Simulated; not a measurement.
Neutral thallium, configuration [Hg] 6p1.

All-electron calculation, scalar-relativistic Kohn-Sham, exchange-only B88, spin-polarised, spherical densities, point nucleus; open shells are filled with parallel spins first (spin-orbit coupling, left out, can overturn this in heavy ions). Program: a radial shooting solver on a logarithmic mesh with Libxc functionals.

Energy parts (eV):
total: -550829.19
kinetic: 620789.24
electron-nucleus: -1374157.75
Hartree: 212740.69
exchange: -10201.37

Orbitals (lengths in bohr, moments of r in powers of bohr; r(max) is where P^2 peaks):
| orbital | occ. | eigenvalue (eV) | r(max) |
|---|---|---|---|
| 1s up | 1 | -85645.90 | 0.01003 |
| 1s down | 1 | -85645.90 | 0.01003 |
| 2s up | 1 | -15248.16 | 0.05812 |
| 2s down | 1 | -15248.16 | 0.05812 |
| 2p up | 3 | -13112.36 | 0.04832 |
| 2p down | 3 | -13112.36 | 0.04832 |
| 3s up | 1 | -3638.565 | 0.1639 |
| 3s down | 1 | -3638.563 | 0.1639 |
| 3p up | 3 | -3024.049 | 0.1638 |
| 3p down | 3 | -3024.047 | 0.1638 |
| 3d up | 5 | -2388.059 | 0.1334 |
| 3d down | 5 | -2388.058 | 0.1334 |
| 4s up | 1 | -811.0019 | 0.3688 |
| 4s down | 1 | -810.9994 | 0.3688 |
| 4p up | 3 | -609.6265 | 0.3889 |
| 4p down | 3 | -609.6235 | 0.3889 |
| 4d up | 5 | -373.8259 | 0.3954 |
| 4d down | 5 | -373.8224 | 0.3954 |
| 4f up | 7 | -112.8827 | 0.3579 |
| 4f down | 7 | -112.8788 | 0.3579 |
| 5s up | 1 | -129.9778 | 0.8073 |
| 5s down | 1 | -129.9770 | 0.8074 |
| 5p up | 3 | -75.0206 | 0.9041 |
| 5p down | 3 | -75.0208 | 0.9042 |
| 5d up | 5 | -14.4852 | 1.116 |
| 5d down | 5 | -14.3964 | 1.115 |
| 6s up | 1 | -9.0465 | 2.089 |
| 6s down | 1 | -8.4571 | 2.067 |
| 6p up | 1 | -2.1936 | 3.008 |

The highest occupied level is 6p up at -2.194 eV. For comparison, the ionisation energy in NIST's Atomic Spectra Database is 6.108 eV (measured). In exact Kohn-Sham theory the highest level is minus the ionisation energy, but local and semilocal functionals leave it too shallow, through self-interaction and a potential that decays too fast; potentials with the right tail come closer. The density falls to 0.001 e/bohr^3 at r = 4.62 bohr. Spin moment in Bohr magnetons: 1. Summed over all electrons, <r^2> = 72.97 bohr^2, which gives a Langevin (diamagnetic) susceptibility term of -57.8 x 10^-6 cm^3/mol.

Time and hardware: the run behind this took 0.67 s of wall time on one thread (processor not recorded).
